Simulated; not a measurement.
Input:

Input:
```yaml
crystal:
  periodic: [false, false, false]
  atoms:
    - {symbol: La, position_ang: [-0.00000000, -0.00000000, -0.23123364]}
    - {symbol: O, position_ang: [0.00000000, 0.00000000, 1.64753969]}
basis:
  gaussian:
    orbitals: def2-TZVP
hamiltonian:
  xc: {name: wB97X-V}
total_charge: 1
relax: {f_tol: 0.003, max_steps: 100}
```

**Question.** Predict the final energy.

**Answer.** -106.58862 Eh (wB97X-V/def2-TZVP). The basis has 71 functions.
